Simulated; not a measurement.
cis-Zr(NHMe2)2Cl4 (C₄H₁₄Cl₄N₂Zr). Total charge 0; singlet. Geometry r2SCAN-D4/def2-SVP, basis def2-TZVP.

```csv
run,HOMO (eV),LUMO (eV)
A,-8.33,-1.92
B,-9.52,-0.94
C,-6.80,-2.55
D,-7.34,-2.61
E,-6.98,-2.69
```

In the def2 sets Zr takes a core potential; there is no spin–orbit coupling.

The runs used BHLYP, BLYP, PBE, PBE0, r2SCAN. Estimate which is which.

A PBE0 (25 % exact exchange); B BHLYP (50 % exact exchange); C BLYP (0 % exact exchange); D r2SCAN (0 % exact exchange); E PBE (0 % exact exchange). Exact exchange lowers occupied and raises empty levels; among semilocal functionals meta-GGAs tend to open the gap a little, and such runs are hard to tell apart. The gap grows from 4.24 eV (BLYP) to 8.58 eV (BHLYP).

Timing: 5 timed runs behind this (inputs of 25 atoms) took 14 to 41 s of wall time each (median 30 s), on 6 threads of Intel Xeon at 2.5 GHz. The hosts were shared with other jobs. The program was a development build.
